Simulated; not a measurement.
Am63+, 32 electrons, occupied as [Ar] 3d10 4s2 4p2.

All-electron calculation, scalar-relativistic Kohn-Sham, BLYP, spin-polarised, spherical densities, finite nucleus; open shells are filled with parallel spins first (spin-orbit coupling, left out, can overturn this in heavy ions); Fermi nuclear charge, rms radius 5.9048 fm. Program: a radial shooting solver on a logarithmic mesh with Libxc functionals.

Energy parts (eV):
part                       energy
total                  -733083.94
kinetic                 889166.04
electron-nucleus      -1728955.82
Hartree                 116130.08
exchange-correlation     -9424.24

Orbitals (lengths in bohr, moments of r in powers of bohr):
[
 {"orbital": "1s up", "occ.": "1", "eigenvalue (eV)": "-129345.7", "<r>": "0.01301", "<r^4>": "1.649e-07", "<1/r>": "130.0"},
 {"orbital": "1s down", "occ.": "1", "eigenvalue (eV)": "-129342.4", "<r>": "0.01301", "<r^4>": "1.649e-07", "<1/r>": "130.0"},
 {"orbital": "2s up", "occ.": "1", "eigenvalue (eV)": "-27621.88", "<r>": "0.05450", "<r^4>": "0.00002203", "<1/r>": "30.72"},
 {"orbital": "2s down", "occ.": "1", "eigenvalue (eV)": "-27620.10", "<r>": "0.05450", "<r^4>": "0.00002202", "<1/r>": "30.72"},
 {"orbital": "2p up", "occ.": "3", "eigenvalue (eV)": "-23396.52", "<r>": "0.05119", "<r^4>": "0.00002061", "<1/r>": "25.22"},
 {"orbital": "2p down", "occ.": "3", "eigenvalue (eV)": "-23393.88", "<r>": "0.05119", "<r^4>": "0.00002061", "<1/r>": "25.22"},
 {"orbital": "3s up", "occ.": "1", "eigenvalue (eV)": "-9746.549", "<r>": "0.1386", "<r^4>": "0.0007230", "<1/r>": "11.50"},
 {"orbital": "3s down", "occ.": "1", "eigenvalue (eV)": "-9743.636", "<r>": "0.1386", "<r^4>": "0.0007220", "<1/r>": "11.50"},
 {"orbital": "3p up", "occ.": "3", "eigenvalue (eV)": "-8567.355", "<r>": "0.1426", "<r^4>": "0.0008558", "<1/r>": "9.969"},
 {"orbital": "3p down", "occ.": "3", "eigenvalue (eV)": "-8564.052", "<r>": "0.1425", "<r^4>": "0.0008540", "<1/r>": "9.971"},
 {"orbital": "3d up", "occ.": "5", "eigenvalue (eV)": "-7635.330", "<r>": "0.1291", "<r^4>": "0.0006363", "<1/r>": "9.213"},
 {"orbital": "3d down", "occ.": "5", "eigenvalue (eV)": "-7632.316", "<r>": "0.1291", "<r^4>": "0.0006346", "<1/r>": "9.215"},
 {"orbital": "4s up", "occ.": "1", "eigenvalue (eV)": "-4790.671", "<r>": "0.2738", "<r^4>": "0.009853", "<1/r>": "5.635"},
 {"orbital": "4s down", "occ.": "1", "eigenvalue (eV)": "-4775.356", "<r>": "0.2737", "<r^4>": "0.009853", "<1/r>": "5.642"},
 {"orbital": "4p up", "occ.": "2", "eigenvalue (eV)": "-4347.398", "<r>": "0.2864", "<r^4>": "0.01209", "<1/r>": "5.060"},
 {"orbital": "4p down", "occ.": "0", "eigenvalue (eV)": "-4331.831", "<r>": "0.2864", "<r^4>": "0.01211", "<1/r>": "5.062"}
]

The highest occupied level is 4p up at -4347.4 eV. The density falls to 0.001 e/bohr^3 at r = 0.72 bohr. For comparison, the ionisation energy in NIST's Atomic Spectra Database is 4642 eV (theoretical). In exact Kohn-Sham theory the highest level is minus the ionisation energy; the functional's error, spin-orbit coupling or QED terms that a run lacks, the filling of open shells and the uncertainty of a tabulated value can all part the two. The spin density at the nucleus is -209.5 e/bohr^3 (1s -134.1, 2s 41.7, 3s 12.1, 4s -129.1). Summed over all electrons, <r^2> = 0.7603 bohr^2, which gives a Langevin (diamagnetic) susceptibility term of -0.602 x 10^-6 cm^3/mol. Spin moment in Bohr magnetons: 2.

Timing: the calculation behind this took 0.23 s of wall time on one thread (processor not recorded).
